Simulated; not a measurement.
The numbers below are computed, except where a source is named.
All-electron atom: Mc in [Rn] 5f14 6d9.5 7s2 7p3.5 (fractional occupations, a model configuration).

Code: a radial shooting solver on a logarithmic mesh with Libxc functionals. Model: scalar-relativistic Kohn-Sham, PBEsol, spin-polarised, spherical densities, point nucleus; open shells are filled with parallel spins first (spin-orbit coupling, left out, can overturn this in heavy ions).

Energy parts (hartree):
total: -50645.9252
kinetic: 70708.5334
electron-nucleus: -138401.2814
Hartree: 17757.5905
exchange-correlation: -710.7677

Orbitals (lengths in bohr, moments of r in powers of bohr; r(90%) holds 90 % of the orbital's charge):
| orbital | occ. | eigenvalue (hartree) | <r^4> | r(90%) |
|---|---|---|---|---|
| 1s up | 1 | -7685.525 | 5.032e-08 | 0.0177 |
| 1s down | 1 | -7685.524 | 5.032e-08 | 0.0177 |
| 2s up | 1 | -1588.002 | 6.004e-06 | 0.0616 |
| 2s down | 1 | -1588.000 | 6.004e-06 | 0.0616 |
| 2p up | 3 | -1154.120 | 8.058e-06 | 0.0662 |
| 2p down | 3 | -1154.119 | 8.058e-06 | 0.0662 |
| 3s up | 1 | -428.2303 | 0.0002172 | 0.151 |
| 3s down | 1 | -428.2294 | 0.0002172 | 0.151 |
| 3p up | 3 | -313.2868 | 0.0003489 | 0.170 |
| 3p down | 3 | -313.2859 | 0.0003489 | 0.170 |
| 3d up | 5 | -250.2772 | 0.0002848 | 0.162 |
| 3d down | 5 | -250.2761 | 0.0002848 | 0.162 |
| 4s up | 1 | -124.2266 | 0.004051 | 0.311 |
| 4s down | 1 | -124.2252 | 0.004050 | 0.311 |
| 4p up | 3 | -87.22958 | 0.007029 | 0.357 |
| 4p down | 3 | -87.22824 | 0.007029 | 0.357 |
| 4d up | 5 | -63.29594 | 0.008577 | 0.377 |
| 4d down | 5 | -63.29446 | 0.008576 | 0.377 |
| 4f up | 7 | -41.57989 | 0.007655 | 0.368 |
| 4f down | 7 | -41.57846 | 0.007654 | 0.368 |
| 5s up | 1 | -33.36225 | 0.05729 | 0.599 |
| 5s down | 1 | -33.35938 | 0.05729 | 0.599 |
| 5p up | 3 | -20.99225 | 0.1106 | 0.707 |
| 5p down | 3 | -20.98961 | 0.1106 | 0.707 |
| 5d up | 5 | -12.17966 | 0.1862 | 0.808 |
| 5d down | 5 | -12.17672 | 0.1861 | 0.808 |
| 6s up | 1 | -6.67723 | 0.9201 | 1.20 |
| 6s down | 1 | -6.66895 | 0.9186 | 1.20 |
| 5f up | 7 | -4.18371 | 0.4020 | 0.981 |
| 5f down | 7 | -4.17936 | 0.4009 | 0.980 |
| 6p up | 3 | -3.22893 | 2.389 | 1.52 |
| 6p down | 3 | -3.21659 | 2.374 | 1.52 |
| 6d up | 5 | -0.86218 | 9.611 | 2.16 |
| 6d down | 4.5 | -0.84052 | 9.184 | 2.13 |
| 7s up | 1 | -0.74936 | 31.29 | 2.91 |
| 7s down | 1 | -0.70935 | 29.97 | 2.87 |
| 7p up | 3 | -0.19284 | 207.0 | 4.66 |
| 7p down | 0.5 | -0.13856 | 252.2 | 4.88 |

The highest occupied level is 7p down at -3.770 eV. Summed over all electrons, <r^2> = 96.30 bohr^2, which gives a Langevin (diamagnetic) susceptibility term of -76.3 x 10^-6 cm^3/mol.

The run behind this took 0.43 s on one thread (processor not recorded).
